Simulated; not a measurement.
The radium ion Ra4+, 84 electrons, occupied as [Hg] 6p4 (the NIST ground configuration). Calculated with a radial shooting solver on a logarithmic mesh with Libxc functionals: scalar-relativistic Kohn-Sham, SOGGA, spin-unpolarised, spherical densities, finite nucleus; Fermi nuclear charge, rms radius 5.7211 fm.

Unscreened Slater integrals over Kohn-Sham orbitals (eV).

F0(6p,6p): 12.647
F2(6p,6p): 6.9874
F0(6p,6s): 13.647
G1(6p,6s): 8.6850
F0(6p,5d): 15.287
F2(6p,5d): 5.2704
G1(6p,5d): 1.7060
G3(6p,5d): 1.5973
F0(6p,5p): 15.673
F2(6p,5p): 4.4466
G0(6p,5p): 0.78410
G2(6p,5p): 1.0812
F0(6s,6s): 15.078
F0(6s,5d): 17.668
G2(6s,5d): 3.2794
F0(6s,5p): 18.247
G1(6s,5p): 1.5956
F0(5d,5d): 24.707
F2(5d,5d): 13.103
F4(5d,5d): 8.8883
F0(5d,5p): 26.780
F2(5d,5p): 13.926
G1(5d,5p): 17.271
G3(5d,5p): 10.863
F0(5p,5p): 29.624
F2(5p,5p): 16.009

Derived for the open shells (J is the average intra-shell exchange parameter used in DFT+U). 6p: J = F2/5 = 1.397 eV.

The calculation behind this took 0.16 s of wall time on one thread (processor not recorded).
